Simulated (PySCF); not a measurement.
# Which method gave which barrier?

Saddle point of CH6ClNSi, closed shell (CH₆ClNSi ([CH3][NH][SiH2][Cl]) → CH₅N ([CH3][NH2]) + SiHCl ([SiH][Cl]) (still joined by a long Si–N bond); bonds formed: N2–H4; bonds broken: Si1–H4; bonds weakened to dative contacts: Si1–N2), PBE0-D4/def2-TZVP structure:

Si1  (-0.902, 1.321, 0.081)
N2  (0.125, -0.051, -0.606)
C3  (0.409, -1.202, 0.233)
H4  (-1.257, -0.049, -0.698)
H5  (-0.565, 2.380, -0.920)
Cl6  (-0.026, 2.002, 1.853)
H7  (0.815, 0.097, -1.337)
H8  (1.275, -1.025, 0.875)
H9  (-0.454, -1.373, 0.885)
H10  (0.580, -2.099, -0.366)
(Å)

Program: PySCF 2.14 with density fitting (its default auxiliary sets; JK sets also for MP2 and CCSD(T)). Basis: def2-TZVPP, with def2-QZVPP for the basis limit. Cores are frozen in the correlated methods. Extrapolation: Hartree–Fock as exp(−7.88 √X), correlation as X^−2.97. Four methods, as single points on the PBE0-D4 structures, gave these electronic barriers from the start structure: 255.7, 285.6, 327.7, 382.4 kJ/mol.

Q: The methods were, in alphabetical order, BHLYP-D4, HF, PBE-D4, PBE0-D4. Which gave which? (A judgement: the text doesn't fix the answer.)

A: Computed: PBE-D4 255.7; PBE0-D4 285.6; BHLYP-D4 327.7; HF 382.4 kJ/mol. For comparison, CCSD(T) at an estimated basis limit (MP2 extrapolated from triple and quadruple zeta, plus CCSD(T) − MP2 in triple zeta) gives 299.7 kJ/mol.

No T1 diagnostic of these runs exceeds 0.013. The restricted Hartree–Fock reference is unstable towards an unrestricted one at one or more of these structures.

Losses and insertions of silylenes and their heavier kin drive the gas-phase chemistry of silicon and germanium vapour deposition.

Labels in which every atom is bracketed show which atoms are joined, not bond orders.

For scale, one of the runs: CCSD(T)/def2-TZVPP, 230 basis functions, launched by `OMP_NUM_THREADS=4 python run.py`. Hardware: 4 CPU threads of an Intel Xeon, shared host. Wall time 15 min; peak host memory 3.9 GiB.
